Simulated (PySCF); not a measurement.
Computed structure and properties of [Tl(NC)2]−

System: [Tl(NC)2]− (singlet); start: template (C2v). Method: PySCF 2.14.0, RKS r2SCAN, Tl def2-SVP with ECP60, N def2-SVP, C def2-SVP; non-relativistic Hamiltonian with scalar-relativistic core potentials where named; density fitting; no spin-orbit coupling.

Input of the relaxation:

```python
mol = gto.M(atom='''
Tl     0.00000     0.00000    -0.24798
N      2.24100    -0.00000     0.75492
C      3.31810    -0.00000     1.23692
N     -2.24100     0.00000     0.75492
C     -3.31810     0.00000     1.23692''',
    basis={'Tl': 'def2-SVP', 'N': 'def2-SVP', 'C': 'def2-SVP'},
    ecp={'Tl': 'def2-SVP'},
    charge=-1, spin=0)
mf = dft.RKS(mol, xc='R2SCAN')
mf.grids.atom_grid = (50, 194)
mf = mf.density_fit()  # fitting sets: Tl def2-universal-JKFIT, N def2-universal-JKFIT, C def2-universal-JKFIT
mf.conv_tol = 1e-08; mf.max_cycle = 55
mf.kernel(dm0)  # dm0: converged density of the start geometry
# quasi-Newton relaxation in Cartesian coordinates to a largest gradient under 0.00045 Eh/bohr, steps kept in the point group
```

Run from Python with OMP_NUM_THREADS=2; the lines above give its settings. Where DIIS fails, smearing, a level shift and second-order steps follow.
It took 30 s on 2 threads of Arm Neoverse V1 (shared host), from the converged density of the start.

Course of the relaxation:

```
step  energy above end (eV)  largest force component within the symmetry (eV/Å)
   0                 0.3338                                               0.953
   1                 0.2050                                               0.384
   2                 0.1380                                               0.833
   3                 0.1019                                               0.407
   4                 0.0398                                               0.588
   5                 0.0037                                               0.388
   6                 0.0019                                               0.105
   7                 0.0011                                               0.020
   8                 0.0009                                               0.034
   9                 0.0005                                               0.195
  10                 0.0002                                               0.054
  11                 0.0001                                               0.017
  12                 0.0000                                               0.015
```

Relaxed geometry (C2v):

```xyz
5

Tl    0.0000    0.0000   -0.6784
N     1.7978    0.0000    0.9209
C     2.9229    0.0000    1.2862
N    -1.7978    0.0000    0.9209
C    -2.9229    0.0000    1.2862
```

| contact | Å |
| --- | --- |
| Tl1–N2 (NC) | 2.406 |
| Tl1–N4 (NC) | 2.406 |

On the finer grid (75, 302):

The HOMO is -1.89 eV and the LUMO is 1.77 eV. The dipole about the centre of mass is 8.32 D. The set of Mulliken populations of Tl1 outside the core potential is s 3.90, p 6.72, d 10.05. The D3(BJ) dispersion energy (not in the energies) is -0.033 eV.

```json
{"atom": "Tl1", "Mulliken (e)": "0.32", "Löwdin (e)": "0.11", "spin (e)": "0.00"}
{"atom": "N2", "Mulliken (e)": "-0.28", "Löwdin (e)": "-0.21", "spin (e)": "0.00"}
{"atom": "C3", "Mulliken (e)": "-0.38", "Löwdin (e)": "-0.35", "spin (e)": "0.00"}
{"atom": "N4", "Mulliken (e)": "-0.28", "Löwdin (e)": "-0.21", "spin (e)": "0.00"}
{"atom": "C5", "Mulliken (e)": "-0.38", "Löwdin (e)": "-0.35", "spin (e)": "0.00"}
```

No frequency check is given for this geometry.

Taking off one NC (charge -1, singlet; the rest: singlet) in vacuum, both parts rigid, costs 2.09 eV; the small basis without counterpoise inflates it.

Rigid scan of NC along the line from its metal:

distance to N2 (Å), energy (eV) and a bar:
```
     2.11      0.376 #########
     2.21      0.143 ###
     2.31      0.030 #
     2.41      0.000 
     2.51      0.023 #
     2.61      0.083 ##
     2.81      0.258 ######
     3.11      0.557 ##############
     3.51      0.911 ######################
     4.01      1.238 ##############################
```

One start shape was tried, so this needn't be the lowest isomer.
